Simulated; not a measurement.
Input:

Input:
```yaml
crystal:
  periodic: [false, false, false]
  atoms:
    - {symbol: Si, position_ang: [-0.59362054, -0.38978868, 0.13906678]}
    - {symbol: O, position_ang: [-1.38242956, -0.10565037, 1.43834126]}
    - {symbol: Cl, position_ang: [-0.37002785, 1.32411421, -1.21525879]}
    - {symbol: Cl, position_ang: [1.50944691, -0.95339394, 0.42386673]}
basis:
  gaussian:
    orbitals: STO-3G
total_charge: -1
magnetization: {spin_polarized: true, initial_magnetization: 1}
correlation: {method: ccsd_t, electrons: outside_noble_gas}
```

Task: Predict the final energy.

Result: -1268.68797 Eh (CCSD(T)/STO-3G). The basis has 32 functions.
